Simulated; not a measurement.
`C[Si]C(C)C` → `CC[Si]C` + `[CH2]` (triplet) at 298.15 K and 1 bar (formal loss of a carbene).

Gas-phase electronic energies from the program, PBE0-D4/def2-TZVP geometries. CCSD(T)/CBS adds triple-zeta CCSD(T) − MP2 to the extrapolated MP2 energy (def2 sets, frozen cores). This one scheme is used for every species. Triplets are unrestricted, without spin–orbit coupling. Each species was taken in one conformer, which may not be the lowest.

```csv
species,CCSD(T)/CBS energy (Eh),H − E (kJ/mol),S (J/(mol·K))
`C[Si]C(C)C`,-447.26089,361.5,362.4
`CC[Si]C`,-408.00123,282.7,335.0
`[CH2]` (triplet),-39.09499,55.4,195.3
```

H − E and S are ideal-gas, rigid-rotor, harmonic terms from PBE0-D4/def2-TZVP, for one conformer and one mirror image of each species, with the whole ground term of open shells counted as degenerate. 1 Eh = 2625.50 kJ/mol, R = 8.31446 J/(mol·K).

Problem. By hand: ΔE, ΔH, ΔS and ΔG.

Solution. ΔE = (-408.00123) + (-39.09499) − (-447.26089) = 0.16467 Eh = 432.3 kJ/mol. Δ(H − E) = 282.7 + 55.4 − 361.5 = -23.4, so ΔH = 408.9 kJ/mol. ΔS = 335.0 + 195.3 − 362.4 = 167.9 J/(mol·K). ΔG = 408.9 − 298.15 × (167.9)/1000 = 358.8 kJ/mol.

Problem. By hand: the equilibrium constant, and the temperature at which ΔG would vanish if ΔH and ΔS stayed fixed.

Solution. log₁₀ K = −ΔG/(RT ln 10) = -62.9. ΔG = 0 at ΔH/ΔS = 2435 K.

The number of gas molecules changes by +1, which sets the sign of ΔS. A doubt of 5 kJ/mol in ΔE shifts log₁₀ K by 0.9 here. Other conformers and mirror images would add mixing entropy, several J/(mol·K) or more a flexible species. A triplet takes part, so the spin changes. These are equilibria of isolated gas molecules and say nothing of rates. Largest T1 diagnostic: 0.011 (customary marks: 0.02 for closed shells, 0.045 for open ones).

Wall times of runs on species here (3 to 15 atoms): PBE0-D4/def2-TZVP relaxation (3 runs), 2.4 to 68 s each; PBE0-D4/def2-TZVP vibrational analysis (3 runs), 1.9 s to 4.3 min each. They ran on 2 to 4 threads of AMD EPYC 7R13 or Arm Neoverse V1 (where recorded). Some hosts were shared, and the program was a development build.
